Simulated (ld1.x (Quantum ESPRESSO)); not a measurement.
# thorium (Th): one change to a TM semilocal potential, before and after

thorium, norm-conserving Troullier–Martins (semilocal form), made with ld1.x (Quantum ESPRESSO) 7.5 (PBE, scalar-relativistic). Core [Xe] 4f14 5d10 6s2, reference 5f0 6p6 6d2 7s2 7p0. Waves: 7s (bound): rc 2.75 bohr; 6p (bound): rc 2.95 bohr; 6d (bound): rc 3.70 bohr; 5f (bound, empty): rc 2.05 bohr. Local part: the f channel. Core correction: Bessel-smoothed model core inside 1.35 bohr.

All-electron outer shells of the reference configuration (PBE, scalar-relativistic, ld1.x):

```json
{"shell": "5d", "level (eV)": "-90.90", "outermost node (bohr)": "0.44", "outermost maximum (bohr)": "0.83"}
{"shell": "6s", "level (eV)": "-45.89", "outermost node (bohr)": "0.81", "outermost maximum (bohr)": "1.42"}
{"shell": "6p", "level (eV)": "-23.33", "outermost node (bohr)": "0.93", "outermost maximum (bohr)": "1.67"}
{"shell": "7s", "level (eV)": "-4.41", "outermost node (bohr)": "1.82", "outermost maximum (bohr)": "3.53"}
{"shell": "5f", "level (eV)": "-3.80", "outermost node (bohr)": "0.46", "outermost maximum (bohr)": "1.15"}
{"shell": "6d", "level (eV)": "-3.08", "outermost node (bohr)": "1.13", "outermost maximum (bohr)": "2.43"}
{"shell": "7p", "level (eV)": "-1.25", "outermost node (bohr)": "2.27", "outermost maximum (bohr)": "4.89"}
```

Change: wave 7s (bound): rc 2.75 bohr becomes 7s (bound): rc 3.22 bohr.

Cutoffs: the cutoffs (Ry, on a coarse ladder) from which the occupation-weighted sum of valence levels, in a spherical-Bessel basis at the reference potential, stays within 10 and 1 mRy of its value at 400 Ry; they do not see the model core or the augmentation charge, which bear on the density cutoff. Errors are all-electron minus pseudo energies relative to the spin-unpolarised reference configuration.

Task: Predict the effect on cutoff, ghosts and configuration errors.

Result: The potential gets softer (15 Ry and 30 Ry → 15 Ry and 18 Ry); of the 6 tests that both files solve, the error grows in 5 and shrinks in 1 by more than 15 % and 0.3 meV (median size 9.2 → 19.3 meV); neither file shows a bound ghost at the reference potential, the only one tested. A larger radius leaves more room for a smooth pseudo-wave, so fewer plane waves are needed. A semilocal file is local in each channel, so a ghost entry of none says nothing of the separable form that plane-wave codes build from it.

| quantity | base | changed |
| --- | --- | --- |
| cutoff, loose | 15 Ry | 15 Ry |
| cutoff, tight | 30 Ry | 18 Ry |
| loose cutoff by channel (10 mRy a level) | s 8 Ry, p 8 Ry, d 8 Ry | s 6 Ry, p 8 Ry, d 8 Ry |
| bound ghosts | none | none |
| tests counted (converged, no solver errors) | 6 of 7 | 6 of 7 |
| error for 5f0 6p6 6d2 7s1 7p0, meV [ΔE 6.89 eV] | +1.0 | -4.4 |
| error for 5f0 6p6 6d2 7s0 7p0, meV [ΔE 19.07 eV] | -17 | -23 |
| error for 5f0 6p6 6d1 7s0 7p0, meV [ΔE 37.89 eV] | +1.4 | +16 |
| error for 5f0 6p6 6d2 7s1.5 7p0, meV [ΔE 2.81 eV] | -0.1 | -1.4 |
| error for 5f0 6p5 6d2 7s2 7p0, meV [ΔE 27.62 eV] | +133 | -73 |
| error for 5f1 6p6 6d2 7s0 7p0, meV [ΔE 7.96 eV] | -94 | -246 |
| s: phases at 3.98 bohr within 0.05 rad from the reference energy up to (Ry; the scan ends near 5) | n/a | n/a |
| p: phases at 3.98 bohr within 0.05 rad from the reference energy up to (Ry; the scan ends near 5) | -0.3 | -0.3 |
| d: phases at 3.98 bohr within 0.05 rad from the reference energy up to (Ry; the scan ends near 5) | 1.1 | 1.1 |
| f: phases at 3.98 bohr within 0.05 rad from the reference energy up to (Ry; the scan ends near 5) | 0.8 | 0.8 |

Base: The cutoffs count occupied waves only; the empty 5f level needs 60 Ry at the loose tolerance. Tests not counted: 5f0 6p6 6d2 7s0 7p2 (solver errors, printed error -37.7 eV). Changed file: The cutoffs count occupied waves only; the empty 5f level needs 60 Ry at the loose tolerance. Tests not counted: 5f0 6p6 6d2 7s0 7p2 (solver errors, printed error -37.6 eV).

Run times: of two timed runs behind this, the shorter took 2.4 s of wall time and the longer 3.5 s, on one thread (processor not recorded).
